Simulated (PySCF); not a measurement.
The aim was a calculation of C₂F₂N (SMILES N#C[C](F)F), doublet, at a GFN2-xTB geometry with PBE0/6-31G in PySCF.

Input for PySCF:
```python
from pyscf import gto, scf, dft

mol = gto.Mole()
mol.atom = '''
C     0.00264829   -0.06828774   -0.33519194
C    -0.00792577    0.20437077    1.00315867
F     1.10369101   -0.18963354
F    -1.08703009   -0.23997814   -1.05790539
N    -0.01689762    0.43571527    2.13871848
'''
mol.basis = '6-31g'
mol.spin = 1
mol.verbose = 5
mol.build()

mf = dft.UKS(mol)
mf.xc = 'pbe0'
mf.kernel()
mf.analyze()
```

Output, abridged:

```
Traceback (most recent call last):
  File "input.py", line 14, in <module>
  File "site-packages/pyscf/gto/mole.py", line 2558, in build
  File "site-packages/pyscf/gto/mole.py", line 394, in format_atom
  File "site-packages/pyscf/gto/mole.py", line 394, in <listcomp>
  File "site-packages/pyscf/gto/mole.py", line 372, in str2atm
ValueError: Coordinates error in F     1.10369101   -0.18963354
```

Q: Find the mistake and give the fix.

A: The z coordinate of atom 3 was lost. The program stops before any SCF cycle: `ValueError: Coordinates error in F     1.10369101   -0.18963354`. Mend: give three coordinates.
```diff
-F     1.10369101   -0.18963354
+    F     1.10369101   -0.18963354   -1.05085347
```
The mended run converges to -330.11336 Eh.
